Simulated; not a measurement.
`Sc1ccc(-c2ccc(-c3ccc(-c4ccc(-c5ccc(-c6ccc(S)s6)s5)s4)s3)s2)s1`. Charge 0, multiplicity 1. Geometry PBE-D4/def2-SVP; atoms count from 1.

```xyz
46

S     3.896  -11.776   -1.045
C     3.663  -10.065   -1.393
C     4.357   -9.301   -2.323
C     4.013   -7.925   -2.282
C     3.046   -7.620   -1.321
C     2.433   -6.349   -1.021
C     1.436   -6.046   -0.092
C     1.078   -4.680   -0.071
C     1.794   -3.901   -0.983
C     1.707   -2.488   -1.238
C     2.411   -1.706   -2.159
C     2.065   -0.338   -2.125
C     1.082   -0.035   -1.176
C     0.498    1.245   -0.870
C     0.720    2.475   -1.497
C    -0.022    3.536   -0.936
C    -0.834    3.149    0.135
C    -1.720    3.942    0.944
C    -2.592    3.537    1.959
C    -3.324    4.599    2.535
C    -3.027    5.845    1.978
C    -3.576    7.135    2.325
C    -4.338    7.473    3.446
C    -4.762    8.827    3.453
C    -4.325    9.546    2.347
S    -4.521   11.273    2.060
S    -3.363    8.533    1.291
S    -1.809    5.680    0.730
S    -0.650    1.432    0.441
S     0.593   -1.487   -0.325
S     2.927   -4.899   -1.875
S     2.595   -9.063   -0.434
H     2.646  -12.205   -1.395
H     5.084   -9.741   -3.018
H     4.441   -7.166   -2.951
H     0.980   -6.810    0.554
H     0.312   -4.256    0.594
H     3.164   -2.130   -2.838
H     2.520    0.424   -2.770
H     1.403    2.591   -2.350
H     0.016    4.572   -1.301
H    -2.700    2.484    2.258
H    -4.072    4.469    3.328
H    -4.578    6.752    4.239
H    -5.375    9.284    4.241
H    -5.291   11.183    0.932
```

Single mean-field runs in def2-SVP are fitted with def2-universal-jkfit.

**Question.** Estimate the Mulliken populations of the heavy atoms from the PBE0/def2-SVP orbitals of the program.

**Answer.** 
```tsv
atom	charge (e)
S1	0.00
C2	-0.25
C3	0.04
C4	-0.03
C5	-0.11
C6	-0.07
C7	-0.03
C8	-0.02
C9	-0.08
C10	-0.08
C11	-0.03
C12	-0.01
C13	-0.08
C14	-0.08
C15	-0.01
C16	-0.03
C17	-0.08
C18	-0.08
C19	-0.03
C20	-0.01
C21	-0.08
C22	-0.11
C23	-0.01
C24	0.04
C25	-0.25
S26	0.00
S27	0.16
S28	0.14
S29	0.13
S30	0.13
S31	0.13
S32	0.15
```
Mulliken values depend strongly on the basis.

**Question.** And the Mayer bond orders between heavy atoms (over 0.3)?

**Answer.** S1–C2 1.07 (1.76 Å); C2–C3 1.53 (1.39 Å); C2–S32 1.11 (1.75 Å); C3–C4 1.29 (1.42 Å); C4–C5 1.48 (1.40 Å); C5–C6 1.18 (1.44 Å); C5–S32 1.14 (1.75 Å); C6–C7 1.48 (1.40 Å); C6–S31 1.12 (1.75 Å); C7–C8 1.30 (1.41 Å); C8–C9 1.47 (1.40 Å); C9–C10 1.19 (1.44 Å); C9–S31 1.12 (1.75 Å); C10–C11 1.46 (1.40 Å); C10–S30 1.12 (1.75 Å); C11–C12 1.31 (1.41 Å); C12–C13 1.48 (1.40 Å); C13–C14 1.16 (1.44 Å); C13–S30 1.12 (1.75 Å); C14–C15 1.48 (1.40 Å); C14–S29 1.12 (1.75 Å); C15–C16 1.31 (1.41 Å); C16–C17 1.46 (1.40 Å); C17–C18 1.19 (1.44 Å); C17–S29 1.12 (1.75 Å); C18–C19 1.47 (1.40 Å); C18–S28 1.12 (1.75 Å); C19–C20 1.30 (1.41 Å); C20–C21 1.50 (1.40 Å); C21–C22 1.15 (1.44 Å); C21–S28 1.12 (1.75 Å); C22–C23 1.50 (1.40 Å); C22–S27 1.14 (1.75 Å); C23–C24 1.29 (1.42 Å); C24–C25 1.52 (1.39 Å); C25–S26 1.07 (1.76 Å); C25–S27 1.11 (1.75 Å).
